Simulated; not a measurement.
Total energies of (Me2Ga-mu-CCH)2 (C8H14Ga2) from the program at PBE-D4/def2-TZVP, gas phase (1 Eh = 27.2114 eV = 2625.5 kJ/mol). The reference geometry is relaxed at PBE-D4/def2-SVP.

Cartesian coordinates in Å:
```
Ga -0.3043 -1.3012 0.5328
C 0.0615 -1.4718 2.4708
C -1.0009 -2.5772 -0.8107
C -1.4656 0.4687 0.3133
C -2.6223 0.8415 0.5599
Ga 0.3032 1.3010 -0.5328
C -0.0603 1.4818 -2.4703
C 1.0023 2.5700 0.8163
C 1.4628 -0.4706 -0.3192
C 2.6179 -0.8457 -0.5692
H 0.4753 -0.5241 2.8666
H 0.7955 -2.2823 2.6526
H -0.8734 -1.7066 3.0183
H -2.0117 -2.9271 -0.5197
H -1.0669 -2.0898 -1.8027
H -0.3281 -3.4545 -0.8907
H -3.6334 1.1691 0.7750
H 0.8687 1.7519 -3.0114
H -0.4428 0.5262 -2.8785
H -0.8186 2.2711 -2.6456
H 1.0196 2.0945 1.8162
H 0.3601 3.4725 0.8639
H 2.0339 2.8788 0.5527
H 3.6274 -1.1761 -0.7879
```

```
                 state   geometry  energy (Eh)
      charge 0 singlet  reference  -4162.01593
      charge 1 doublet  reference  -4161.71194
free Ga atom (doublet)          –  -1924.51515
 free C atom (triplet)          –    -37.79597
 free H atom (doublet)          –     -0.49962
```

Problem. Work out the vertical ionisation energy to the doublet.

Solution. E(charge 1 doublet) − E(charge 0 singlet) = -4161.71194 − (-4162.01593) = 0.30399 Eh = 8.27 eV. For comparison, −ε of the highest occupied level is 6.13 eV at this level, 2.14 eV less.

Problem. What is the binding energy per atom against free atoms?

Solution. Atoms: 2 × (-1924.51515) + 8 × (-37.79597) + 14 × (-0.49962) = -4158.39274 Eh. Binding: -4158.39274 − (-4162.01593) = 3.62319 Eh = 98.59 eV, or 4.11 eV for each of 24 atoms (no zero-point energy, no counterpoise term).

Timing: of two timed runs behind this (PBE-D4/def2-TZVP single point; inputs of 24 atoms), the shorter took 11 s of wall time and the longer 19 s, on 4 threads of Arm Neoverse V2. Launch command: `dft run in.yaml --threads 4 --pin off --events-out ev --progress --plain --max-ram 6963MiB`. The hosts were shared with other jobs. The program was a development build.
